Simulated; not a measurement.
Results of a calculation; reference values are marked as such.
Ge V, 28 electrons, occupied as [Ne] 3s1.5 3p6 3d10 4s0.5 (fractional occupations, a model configuration). Level of theory: scalar-relativistic Kohn-Sham, HCTH/407, spin-polarised, spherical densities, finite nucleus; open shells are filled with parallel spins first; Fermi nuclear charge, rms radius 4.0742 fm (a radial shooting solver on a logarithmic mesh with Libxc functionals).

Radial electron density D(r) = 4 pi r^2 rho(r):

```
   r/bohr * D(r) (the largest magnitude, 44.5, reaches the edge; | marks zero)
 0.004449 |     *
 0.005747 |        *
 0.007423 |            *
 0.009666 |                  *
  0.01249 |                         *
  0.01626 |                                 *
    0.021 |                                         *
  0.02735 |                                              *
  0.03533 |                                               *
  0.04563 |                                            *
  0.05942 |                                       *
  0.07676 |                                       *
  0.09995 |                                             *
   0.1291 |                                                      *
   0.1668 |                                                      *
   0.2172 |                                          *
   0.2805 |                              *
   0.3653 |                             *
   0.4718 |                                  *
   0.6095 |                                *
   0.7936 |                    *
    1.025 |         *
    1.335 |  *
    1.724 |*
    2.245 *
      2.9 *
    3.747 *
    4.879 *
```

D(r) has 3 maxima, at r = 0.0329, 0.149, 0.515 bohr, and minima at 0.0697, 0.327 bohr, inside which lie 2.09, 11.01 electrons.

Cost: the run behind this needed 0.44 s on one thread of Arm Neoverse N1. The host was shared, so the time is rough.
